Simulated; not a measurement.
Te2+, 50 electrons, occupied as [Kr] 4d10 5s2 5p2.

Method: scalar-relativistic Kohn-Sham, r2SCAN, spin-polarised, spherical densities, finite nucleus; open shells are filled with parallel spins first (spin-orbit coupling, left out, can overturn this in heavy ions); meta-GGA in the generalised Kohn-Sham scheme; Fermi nuclear charge, rms radius 4.7423 fm; computed with a radial shooting solver on a logarithmic mesh with Libxc functionals.

Energy parts (Ry):
total: -13588.40141
kinetic: 14237.31811
electron-nucleus: -32798.60533
Hartree: 5324.02283
exchange-correlation: -351.13702

Orbitals (lengths in bohr, moments of r in powers of bohr; r(max) is where P^2 peaks):
| orbital | occ. | eigenvalue (Ry) | r(max) | <r> |
|---|---|---|---|---|
| 1s up | 1 | -2330.222 | 0.01794 | 0.02782 |
| 1s down | 1 | -2330.214 | 0.01794 | 0.02782 |
| 2s up | 1 | -359.7698 | 0.1013 | 0.1198 |
| 2s down | 1 | -359.7691 | 0.1013 | 0.1198 |
| 2p up | 3 | -322.8862 | 0.08125 | 0.1048 |
| 2p down | 3 | -322.8814 | 0.08125 | 0.1048 |
| 3s up | 1 | -73.22855 | 0.2922 | 0.3214 |
| 3s down | 1 | -73.22463 | 0.2922 | 0.3214 |
| 3p up | 3 | -61.15729 | 0.2860 | 0.3198 |
| 3p down | 3 | -61.15187 | 0.2860 | 0.3198 |
| 3d up | 5 | -42.93629 | 0.2382 | 0.2968 |
| 3d down | 5 | -42.93068 | 0.2383 | 0.2968 |
| 4s up | 1 | -13.81925 | 0.7016 | 0.7657 |
| 4s down | 1 | -13.80607 | 0.7019 | 0.7661 |
| 4p up | 3 | -10.05972 | 0.7381 | 0.8216 |
| 4p down | 3 | -10.04824 | 0.7385 | 0.8215 |
| 4d up | 5 | -4.56386 | 0.8100 | 0.9703 |
| 4d down | 5 | -4.54407 | 0.8101 | 0.9646 |
| 5s up | 1 | -2.51095 | 1.771 | 1.996 |
| 5s down | 1 | -2.33134 | 1.751 | 1.970 |
| 5p up | 2 | -1.72106 | 2.047 | 2.325 |
| 5p down | 0 | -1.51832 | 2.028 | 2.282 |

The highest occupied level is 5p up at -23.416 eV. Summed over all electrons, <r^2> = 40.03 bohr^2, which gives a Langevin (diamagnetic) susceptibility term of -31.7 x 10^-6 cm^3/mol. Spin moment in Bohr magnetons: 2. The spin density at the nucleus is -3.094 e/bohr^3 (1s -0.466, 2s 0.196, 3s 0.280, 4s 0.944, 5s -4.047). For comparison, the ionisation energy in NIST's Atomic Spectra Database is 27.84 eV (measured). In exact Kohn-Sham theory the highest level is minus the ionisation energy, but local and semilocal functionals leave it too shallow, through self-interaction and a potential that decays too fast; potentials with the right tail come closer.

Time and hardware: the run behind this took 0.24 s of wall time on one thread (processor not recorded).
